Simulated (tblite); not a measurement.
Compound: C6H8BrFSi.
SMILES with atom numbers: `[CH:1]#[C:2][C@@:3]1([C@H:4]([F:5])[Br:6])[SiH2:7][C@@H:8]1[CH3:9]` (hydrogens: H10 on C1; H11 on C4; H12, H13 on Si7; H14 on C8; H15, H16, H17 on C9)

Computed with GFN2-xTB (tblite), gas phase: L-BFGS steps from a force-field or distance-geometry start until the largest atomic force falls under 0.01 eV/Å.

The end geometry, which sets the zero of energy:
```
atom  x, y, z in Å
C1     -2.8915    0.7707    0.5206
C2     -1.7181    0.6258    0.3218
C3     -0.3302    0.4618    0.0405
C4      0.0359    0.8466   -1.3481
F5     -0.2628    2.1437   -1.6101
Br6    -0.9460   -0.2324   -2.7239
Si7     0.9393    0.8275    1.4408
C8      0.3373   -0.7861    0.6709
C9      1.1981   -1.6906   -0.1828
H10    -3.9178    0.8898    0.6991
H11     1.0943    0.7008   -1.5806
H12     2.2169    1.3387    0.9801
H13     0.3765    1.2714    2.6972
H14    -0.3876   -1.3611    1.2423
H15     1.6401   -2.4654    0.4407
H16     0.5996   -2.1784   -0.9518
H17     2.0090   -1.1507   -0.6667
```

**Question.** These geometries come from the run, each turned onto the end geometry. Order them by energy, lowest first.
A.
```
atom  x, y, z in Å
C1     -2.9324    0.8424    0.5738
C2     -1.7922    0.6411    0.2649
C3     -0.4294    0.4061   -0.0885
C4      0.0154    0.8825   -1.4254
F5     -0.2666    2.2143   -1.5552
Br6    -0.8913   -0.0958   -2.8796
Si7     0.8401    0.8792    1.3169
C8      0.2790   -0.7930    0.6129
C9      1.2580   -1.6739   -0.1003
H10    -3.9432    1.0163    0.8273
H11     1.0894    0.7651   -1.6444
H12     2.2056    1.0821    0.8881
H13     0.3863    0.9367    2.6756
H14    -0.3426   -1.3633    1.2871
H15     1.8253   -2.2210    0.6572
H16     0.7294   -2.3883   -0.7125
H17     1.9623   -1.1184   -0.7081
```
B.
```
atom  x, y, z in Å
C1     -2.8982    0.8282    0.5532
C2     -1.7458    0.6165    0.2979
C3     -0.3683    0.4300   -0.0228
C4      0.0122    0.8749   -1.3930
F5     -0.2912    2.1855   -1.5932
Br6    -0.9278   -0.1089   -2.8533
Si7     0.9049    0.7821    1.4157
C8      0.2840   -0.8066    0.6193
C9      1.2451   -1.7033   -0.1285
H10    -3.9049    0.9979    0.7923
H11     1.0799    0.7262   -1.5902
H12     2.2010    1.2390    0.9152
H13     0.3683    1.1386    2.7185
H14    -0.4587   -1.3753    1.1784
H15     1.8265   -2.2736    0.5952
H16     0.7251   -2.4057   -0.7748
H17     1.9407   -1.1334   -0.7399
```
C.
```
atom  x, y, z in Å
C1     -2.9162    0.8377    0.5606
C2     -1.7815    0.6121    0.2412
C3     -0.3896    0.4354   -0.0145
C4      0.0028    0.8760   -1.3817
F5     -0.2741    2.1877   -1.5881
Br6    -0.9192   -0.0996   -2.9069
Si7     0.8913    0.8227    1.3744
C8      0.2991   -0.7845    0.6346
C9      1.2477   -1.6901   -0.1156
H10    -3.9151    1.0112    0.8196
H11     1.0617    0.7542   -1.6076
H12     2.2094    1.1507    0.8877
H13     0.3705    1.0210    2.6976
H14    -0.4094   -1.3539    1.2281
H15     1.8249   -2.2294    0.6348
H16     0.7343   -2.4142   -0.7537
H17     1.9563   -1.1251   -0.7204
```
D.
```
atom  x, y, z in Å
C1     -2.8807    0.8078    0.5321
C2     -1.7196    0.6140    0.3049
C3     -0.3327    0.4431    0.0260
C4      0.0412    0.8520   -1.3497
F5     -0.2546    2.1525   -1.5955
Br6    -0.9491   -0.2040   -2.7336
Si7     0.9080    0.8080    1.4502
C8      0.3324   -0.8045    0.6515
C9      1.2159   -1.7011   -0.1849
H10    -3.8993    0.9526    0.7343
H11     1.0979    0.7111   -1.5887
H12     2.2006    1.3038    1.0173
H13     0.3098    1.2788    2.6815
H14    -0.3947   -1.3832    1.2142
H15     1.7644   -2.3771    0.4673
H16     0.6138   -2.2990   -0.8657
H17     1.9399   -1.1426   -0.7714
```
E.
```
atom  x, y, z in Å
C1     -2.8841    0.7926    0.5294
C2     -1.7145    0.6294    0.3222
C3     -0.3290    0.4530    0.0355
C4      0.0382    0.8441   -1.3497
F5     -0.2565    2.1433   -1.6041
Br6    -0.9425   -0.2250   -2.7400
Si7     0.9272    0.8178    1.4482
C8      0.3375   -0.7955    0.6655
C9      1.2050   -1.6934   -0.1871
H10    -3.9065    0.9362    0.7143
H11     1.0953    0.6954   -1.5845
H12     2.2207    1.3244    1.0286
H13     0.3110    1.2673    2.6781
H14    -0.3823   -1.3803    1.2330
H15     1.7358   -2.4049    0.4424
H16     0.5921   -2.2569   -0.8883
H17     1.9455   -1.1354   -0.7537
```

**Answer.** E (0.006 eV), D (0.011 eV), B (0.068 eV), C (0.151 eV), A (0.322 eV).

In the order of the answer:

```
step  E above end (eV)  largest force (eV/Å)  rms force component (eV/Å)  rms distance from end (Å)  rms bond change (Å)  bond most changed (Å)
  35             0.006                  0.05                       0.016                      0.052                0.001          C4–Br6 +0.004
  27             0.011                  0.12                       0.034                      0.070                0.002           C3–C4 -0.004
  11             0.068                  0.25                       0.092                      0.140                0.008          C3–Si7 +0.028
   6             0.151                  0.46                       0.149                      0.169                0.009          C4–Br6 +0.026
   2             0.322                  1.23                       0.303                      0.196                0.013          C4–Br6 -0.032
```

What follows is the cost of the whole relaxation. The run took 1.1 s of wall time on one thread of an Arm Neoverse N1, no GPU, shared host with 64 logical CPUs at a one-minute load of 61.
